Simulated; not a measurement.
Species: Mc I. Configuration: [Rn] 5f14 6d10 7s2 7p3 (a chosen configuration; the ground configuration is not known). All-electron calculation, Dirac Kohn-Sham, PBEsol, spin-unpolarised, spherical densities, finite nucleus; open shells fill j = l - 1/2 first; Fermi nuclear charge, rms radius 6.1 fm (estimated from 0.836 A^(1/3) + 0.57 fm). Program: a radial shooting solver on a logarithmic mesh with Libxc functionals.

Spin-orbit splittings of the eigenvalues, e(l+1/2) - e(l-1/2), with zeta = 2 splitting/(2l+1) and mean radii in bohr:

| shell | occ. | splitting (eV) | zeta (eV) | <r> j=l-1/2 | <r> j=l+1/2 |
|---|---|---|---|---|---|
| 2p | 6 | 12640 | 8428 | 0.02928 | 0.04325 |
| 3p | 6 | 3071 | 2047 | 0.09359 | 0.1185 |
| 3d | 10 | 505.8 | 202.3 | 0.1008 | 0.1074 |
| 4p | 6 | 882.7 | 588.5 | 0.2133 | 0.2584 |
| 4d | 10 | 138.1 | 55.25 | 0.2494 | 0.2612 |
| 4f | 14 | 41.00 | 11.71 | 0.2401 | 0.2455 |
| 5p | 6 | 258.1 | 172.0 | 0.4352 | 0.5224 |
| 5d | 10 | 35.79 | 14.32 | 0.5489 | 0.5741 |
| 5f | 14 | 7.941 | 2.269 | 0.6503 | 0.6656 |
| 6p | 6 | ? | ? | 0.9146 | 1.137 |
| 6d | 10 | 4.899 | 1.960 | 1.425 | 1.531 |
| 7p | 3 | 4.840 | 3.227 | 2.555 | 3.802 |

Estimate the 6p splitting.

Answer. 57.52 eV (zeta = 38.34 eV).

The run behind this took 0.24 s on one thread (processor not recorded).
